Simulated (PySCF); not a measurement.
CCl3, SMILES Cl[C-](Cl)Cl, charge -1.

Geometry optimised at r2SCAN-D4/def2-SVPD.

Two levels are set side by side: PBE/def2-TZVPD (PySCF) and r2SCAN/def2-TZVPD (PySCF). Same geometry, gas phase. Differences are taken from unrounded values.

```tsv
quantity	PBE
orbital gap (eV)	2.98
highest occupied level (eV)	-0.44
lowest empty level (eV)	2.54
mean polarisability (bohr³)	85.6
```

Task: These are the PBE values. What does r2SCAN give? (The exact figures need the calculation; the answer reports its results.)

Result: 
| quantity | r2SCAN | PBE minus r2SCAN |
|---|---|---|
| orbital gap (eV) | 3.46 | -0.48 |
| highest occupied level (eV) | -0.67 | 0.22 |
| lowest empty level (eV) | 2.80 | -0.26 |
| mean polarisability (bohr³) | 80.5 | 5.1 |

Rough cost on one machine, each run with all the roots and properties that it gave: r2SCAN against PBE about 4 times.
